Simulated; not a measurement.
Coupled-cluster diagnostics for the cluster SbAs2⁺.

Geometry of the singlet (r2SCAN-D4/def2-TZVP):

```xyz
3

As    0.0132    0.0773   -0.0315
As    0.3218    2.1445   -0.5510
Sb   -0.3350   -2.2218    0.5825
```

In the def2 sets Sb takes a core potential; there is no spin–orbit coupling. Correlated methods freeze 22 core orbitals; core or outer-core shells of As, Sb are correlated, in sets that lack core-valence functions. The geometry of the singlet was relaxed on an unsound state (an occupied level 0.27 eV above an empty one). Another isomer (singlet) lies 2.61 eV lower at PBE0-D4/def2-TZVP; other spin states weren't run for this one.

**Question.** Estimate the CCSD(T) correlation energy, the shares of MP2 and (T), T1 and the reference's ⟨S²⟩ for: charge 1, singlet, own geometry in def2-TZVPP; and the rough time on 4 threads of Arm Neoverse V2 on a shared host.

**Answer.** 
```
                          state       basis  correlation (eV)  MP2 share (%)  (T) share (%)     T1  ⟨S²⟩ (pure)  wall time                                    remarks
charge 1, singlet, own geometry  def2-TZVPP           -23.136           96.6            5.1  0.025  0.00 (0.00)    1.7 min  large T1 (0.025), restricted SCF unstable
```
Customary marks for T1 are 0.02 (closed shells), 0.045 (open shells) and about 0.05 (3d metals). T1 exceeds 0.02 in 1 of 1 rows and 0.045 in 0; the higher it lies, the less the single-reference result can be trusted.
